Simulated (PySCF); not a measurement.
Isomers of CH4B2O. Gas-phase values, no solvent. One relaxed conformer stands for each flexible species; it need not be the lowest. Strings in code marks are SMILES. All members: neutral, multiplicity 1. Level: B3LYP-D3(BJ)/def2-TZVP (PySCF), beside PBE-D3(BJ)/def2-TZVP // B3LYP-D3(BJ)/def2-TZVP (PySCF) at the same geometries. B3LYP has the VWN-RPA correlation part, as in Gaussian.  Orbital energies are measured against the vacuum level.

```
species                                                   HOMO, PBE (eV)  HOMO, B3LYP-D3(BJ) (eV)
--------------------------------------------------------  --------------  -----------------------
`BCB=O` (H–B–C–B torsion 89°, B–C–B–O torsion 0°)                  -8.21                    -9.42
`OC1BB1` (H–O–C–B torsion 0°)                                      -5.96                 withheld
`C=BBO` (C–B–B–O torsion 180°, B–B–O–H torsion 0°)                 -5.85                    -6.67
`BBC=O` (H–B–B–C torsion 95°, B–B–C–O torsion 87°)                 -5.82                    -7.03
`[H]/B=C/OB` (B–C–O–B torsion 0°, C–O–B–H torsion -180°)           -5.44                    -6.28
`B=BOC` (B–B–O–C torsion 1°)                                       -4.00                    -4.80
```

**Question.** Fit y = a + b·x, y being the HOMO at the first level, to the 5 complete rows by least squares, with x = the PBE value in eV. Give a, b and the rms residual, and predict the withheld value.

**Answer.** Means of the 5 rows: x̄ = -5.864, ȳ = -6.84 eV. Σ(x − x̄)² = 9.1601 and Σ(x − x̄)(y − ȳ) = 10.087, so b = 1.101 and a = ȳ − b·x̄ = -0.384 eV. The rms residual is 0.134 eV. At x = -5.96 the line gives -6.95 eV. The run for `OC1BB1` (H–O–C–B torsion 0°) gave -6.73 eV, so the line is off by 0.22 eV, within twice the rms residual.

Codes: PySCF.
